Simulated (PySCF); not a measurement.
# Structure from 2D NMR

Compound of formula C$_{6}$H$_{7}$N. Correlations simulated from computed shifts and the bond graph:

HSQC (one-bond C–H):
```tsv
δH	δC
8.80	158.7
8.75	155.4
7.68	142.3
7.31	128.4
2.38	21.1
```

COSY cross peaks (H two or three bonds apart, from the bond graph; peaks can be absent where the dihedral angle is near 90°):
```tsv
δH	δH
8.75	7.31
7.68	7.31
```

HMBC (two and three bonds, from the bond graph):
```tsv
δH	δC
8.80	155.4, 142.3, 139.6, 21.1
8.75	158.7, 142.3, 128.4
7.68	158.7, 155.4, 139.6, 128.4, 21.1
7.31	155.4, 142.3, 139.6
2.38	158.7, 142.3, 139.6
```

Carbons without hydrogens: δ 139.6.

PySCF 2.14.0 with density-fitted response routines calculation with PBE0-D3(BJ)/def2-TZVP structure and σ from GIAO-B97-2/pcSseg-2; no solvent, one computed conformer, averaged over atoms made equivalent by symmetry, fast rotation or ring inversion, relativity neglected.

References, each an isolated molecule treated in the same way: TMS for $^{1}$H (31.64 ppm) and $^{13}$C (185.38 ppm).

Exchangeable hydrogens are left out of these lists.

**Question.** Which molecule is this?

**Answer.** `Cc1cccnc1`.

Atoms are numbered as in `[CH3:1][c:2]1[cH:3][cH:4][cH:5][n:6][cH:7]1`. Each H is labelled by its parent atom.

- δC 158.7 is C7, an aromatic CH next to a ring nitrogen (δH 8.80).
- δC 155.4 is C5, an aromatic CH next to a ring nitrogen (δH 8.75).
- δC 142.3 is C3, an aromatic CH (δH 7.68).
- δC 139.6 is C2, a substituted aromatic carbon.
- δC 128.4 is C4, an aromatic CH (δH 7.31).
- δC 21.1 is C1, a methyl carbon on an aromatic ring (δH 2.38).
- HMBC from δH 8.80 reaches the proton-free carbon C2.
- HMBC from δH 7.68 reaches the proton-free carbon C2.
- HMBC from δH 7.31 reaches the proton-free carbon C2.
- HMBC from δH 2.38 reaches the proton-free carbon C2.
- COSY links 8.75–7.31, 7.68–7.31.

The shifts were computed for this structure.

Shifts are as computed. Against solution values, carbons near 30 ppm lie about +3 ppm off and those near 130 ppm about +7 ppm. Of 1211 compounds with measured shifts, 218 miss one by over three times the rms of a fit or turn the order of signals round; such compounds aren't used in these exercises.

Run time: the B97-2/pcSseg-2 NMR shielding run behind this (14 atoms in its input) needed 38 s of wall time on one thread of Intel Xeon 6975P-C, with a peak memory of 1.4 GiB. The host was shared with other jobs, which can slow a run.
